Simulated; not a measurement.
The numbers below are computed, except where a source is named.
Lr23+, 80 electrons, occupied as [Xe] 4f14 5d10 5f1 6s1. Code: a radial shooting solver on a logarithmic mesh with Libxc functionals. Model: Dirac Kohn-Sham, PBE, spin-unpolarised, spherical densities, finite nucleus; open shells fill j = l - 1/2 first; Fermi nuclear charge, rms radius 5.95 fm (estimated from 0.836 A^(1/3) + 0.57 fm).

Radial electron density D(r) = 4 pi r^2 rho(r):

```
   r/bohr * D(r) (the largest magnitude, 205, reaches the edge; | marks zero)
0.0007413 |       *
0.0009808 |          *
 0.001287 |              *
 0.001703 |                    *
 0.002236 |                          *
 0.002958 |                                *
 0.003914 |                                      *
 0.005138 |                                           *
 0.006798 |                                             *
 0.008923 |                                            *
  0.01181 |                                         *
  0.01562 |                                       *
   0.0205 |                                          *
  0.02713 |                                                  *
  0.03561 |                                                      *
  0.04712 |                                                 *
  0.06234 |                                            *
  0.08183 |                                                  *
   0.1083 |                                                     *
   0.1421 |                                         *
    0.188 |                                   *
   0.2488 |                                        *
   0.3266 |                            *
   0.4321 |               *
   0.5672 |            *
   0.7504 |       *
   0.9929 | *
    1.303 *
    1.724 *
    2.263 *
```

D(r) has 4 maxima, at r = 0.00696, 0.0356, 0.0999, 0.243 bohr, and minima at 0.0153, 0.0623, 0.175 bohr, inside which lie 2.14, 10.74, 30.14 electrons.

Timing: the calculation behind this took 0.19 s of wall time on one thread (processor not recorded).
